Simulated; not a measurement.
Input:

```yaml
crystal:
  periodic: [false, false, false]
  atoms:
    - { symbol: Ge, position_ang: [-0.67217, -0.42386, -0.169027] }
    - { symbol: F, position_ang: [1.035291, -1.277996, 0.779394] }
    - { symbol: F, position_ang: [-0.403468, -1.596932, -1.414611] }
    - { symbol: F, position_ang: [-1.531715, -0.878836, 1.264216] }
    - { symbol: F, position_ang: [-1.903876, 0.54915, -0.94788] }
    - { symbol: H, position_ang: [1.294728, -0.203245, 0.600622] }
    - { symbol: "N", position_ang: [0.717206, 0.887875, 0.063594] }
    - { symbol: H, position_ang: [0.41681, 1.673553, 0.657398] }
    - { symbol: H, position_ang: [1.046995, 1.27019, -0.833705] }
basis:
  gaussian: { orbitals: def2-SVP }
hamiltonian:
  xc: pbe
md:
  timestep: 0.5
  n_steps: 200
  ensemble: nve
  temperature: 100.0
  initial_velocities: maxwell_boltzmann
  seed: 6894
```

Command:

```bash
$ dft run input.yaml --threads 2 --pin off --max-ram 3072MiB --backend cpu --events-out ev --progress --plain --runs-dir out
```

Hardware: 2 threads of Intel(R) Xeon(R) Platinum 8175M CPU @ 2.50GHz (Skylake/Cascade Lake), on a shared host.

Roughly how long does this run take, and how much memory?

7.8 min, with a peak of 0.18 GiB, for 201 ionic steps.
